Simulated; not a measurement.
**Which is lower?**

Two relaxed structures of C2H5BF (charge +1), singlet (PBE0-D4/def2-TZVP; forces vanish, vibrations not checked).

A:

| atom | x (Å) | y (Å) | z (Å) |
| --- | --- | --- | --- |
| C1 | -0.0966 | 0.9185 | 0.7054 |
| B2 | 0.4299 | -0.9943 | -0.6347 |
| C3 | -0.0703 | -0.4297 | 0.6306 |
| F4 | 0.4230 | -2.5634 | -0.6256 |
| H5 | 0.7294 | -3.0122 | -1.4006 |
| H6 | -0.4472 | 1.4361 | 1.5934 |
| H7 | 0.2317 | 1.5446 | -0.1191 |
| H8 | 0.8447 | -0.6334 | -1.6793 |
| H9 | -0.4051 | -1.0299 | 1.4714 |

B:

```xyz
9
angstrom
C 0.2910 1.1590 0.4824
B 0.0729 -0.0200 -0.4672
C -0.3788 -1.4624 -0.1727
F 0.4434 -2.4012 -0.0291
H -0.6471 1.7409 0.4042
H 0.4447 0.9061 1.5299
H 1.0683 1.8283 0.1064
H 0.1303 0.0524 -1.6769
H -1.4246 -1.8030 -0.1770
```

Program: an electronic-structure code. Basis: def2-TZVPP. Cores are frozen in the correlated methods. B3LYP uses VWN-RPA correlation.

Task: Which structure is lower at CCSD(T), and by how much? (Judge from chemistry; the value comes from the calculation.)

Result: By the calculation: A, by 28.76 kcal/mol (electronic energy, against the other). By their contacts, A is C₂H₅BF ([CH2][CH][BH][FH]), total charge +1 and B is C₂H₅BF ([CH3][BH][CH][F]), total charge +1.

All methods give the same order:

| method | E(B) − E(A) (kcal/mol) |
| --- | --- |
| PBE-D4 | 20.50 |
| r2SCAN-D4 | 21.94 |
| PBE0-D4 | 22.70 |
| B3LYP-D4 | 23.98 |
| wB97M-V | 25.17 |
| HF | 23.75 |
| MP2 | 32.26 |
| CCSD | 27.94 |
| CCSD(T) | 28.76 |

The T1 diagnostic stays at or below 0.019.

Labels in which every atom is bracketed show which atoms are joined, not bond orders.

For scale, one of the runs: CCSD(T)/def2-TZVPP, 194 basis functions, launched by `dft run in.yaml --threads 2 --pin off --events-out ev --progress --plain --max-ram 4352MiB`. Hardware: 2 CPU threads of an Arm Neoverse V2, shared host. Wall time 64 s; peak host memory 2.3 GiB.
